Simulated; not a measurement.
All-electron atom: Cl7+ in [He] 2s2 2p5.5 3d0.5 (fractional occupations, a model configuration). Method: non-relativistic Kohn-Sham, XLYP, spin-unpolarised, spherical densities, point nucleus; computed with a radial shooting solver on a logarithmic mesh with Libxc functionals.

Unscreened Slater integrals over Kohn-Sham orbitals (hartree).

integral,value
"F0(3d,3d)",0.73001
"F2(3d,3d)",0.37291
"F4(3d,3d)",0.24026
"F0(3d,2p)",0.94677
"F2(3d,2p)",0.21610
"G1(3d,2p)",0.16970
"G3(3d,2p)",0.096535
"F0(3d,2s)",0.94304
"G2(3d,2s)",0.14785
"F0(3d,1s)",0.96404
"G2(3d,1s)",0.0013614
"F0(2p,2p)",2.3206
"F2(2p,2p)",1.0837
"F0(2p,2s)",2.1707
"G1(2p,2s)",1.2758
"F0(2p,1s)",3.2182
"G1(2p,1s)",0.49002
"F0(2s,2s)",2.0719
"F0(2s,1s)",2.9167
"G0(2s,1s)",0.25046
"F0(1s,1s)",10.298

Derived for the open shells (J is the average intra-shell exchange parameter used in DFT+U). 2p: J = F2/5 = 0.2167 hartree. 3d: Racah B = F2/49 - 5 F4/441 = 0.004886 hartree, C = 35 F4/441 = 0.01907 hartree, C/B = 3.90, F4/F2 = 0.644, J = (F2 + F4)/14 = 0.04380 hartree.

Time and hardware: the calculation behind this took 0.06 s (wall time) on one thread (processor not recorded).
